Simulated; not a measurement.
Values are calculated unless marked as measured or tabulated.
The radium ion Ra5+, configuration [Hg] 6p3 (the NIST ground configuration).

Code: a radial shooting solver on a logarithmic mesh with Libxc functionals. Model: non-relativistic Kohn-Sham, TPSS, spin-polarised, spherical densities, point nucleus; open shells are filled with parallel spins first (spin-orbit coupling, left out, can overturn this in heavy ions); meta-GGA in the generalised Kohn-Sham scheme; relativity is left out, which matters for an element this heavy.

Energy parts (eV):
part                       energy
total                  -628378.20
kinetic                 628248.60
electron-nucleus      -1487607.02
Hartree                 241953.88
exchange-correlation    -10973.66

Orbitals (lengths in bohr, moments of r in powers of bohr; <r^-3> diverges for s and p1/2):
orbital  occ.  eigenvalue (eV)  <r^-3>
1s up       1        -91662.60       -
1s down     1        -91662.49       -
2s up       1        -15767.69       -
2s down     1        -15767.66       -
2p up       3        -15225.96   24460
2p down     3        -15225.88   24460
3s up       1        -3935.422       -
3s down     1        -3935.369       -
3p up       3        -3674.006    5477
3p down     3        -3673.932    5477
3d up       5        -3187.545   990.7
3d down     5        -3187.470   990.6
4s up       1        -992.8872       -
4s down     1        -992.8007       -
4p up       3        -874.3337    1375
4p down     3        -874.2306    1374
4d up       5        -654.7111   226.0
4d down     5        -654.5897   226.0
4f up       7        -353.3852   55.88
4f down     7        -353.2448   55.90
5s up       1        -244.3873       -
5s down     1        -244.0722       -
5p up       3        -200.6078   301.8
5p down     3        -200.2828   301.6
5d up       5        -125.5824   39.84
5d down     5        -125.0816   40.11
6s up       1         -74.1244       -
6s down     1         -70.8404       -
6p up       3         -61.2990   56.73
6p down     0         -58.0091   56.89
5f up       0         -46.7314   4.284
5f down     0         -44.9833   4.566
7s up       0         -32.9521       -
7s down     0         -31.9029       -

The highest occupied level is 6p up at -61.299 eV. For comparison, the ionisation energy in NIST's Atomic Spectra Database is 64 eV (theoretical). In exact Kohn-Sham theory the highest level is minus the ionisation energy, but local and semilocal functionals leave it too shallow, through self-interaction and a potential that decays too fast; potentials with the right tail come closer. Virial ratio -V/T = 2.00021. The electron density at the nucleus is 4.912e+05 e/bohr^3. The density falls to 0.001 e/bohr^3 at r = 3.47 bohr. Summed over all electrons, <r^2> = 42.85 bohr^2, which gives a Langevin (diamagnetic) susceptibility term of -33.9 x 10^-6 cm^3/mol.

The run behind this needed 0.25 s of wall time on one thread (processor not recorded).
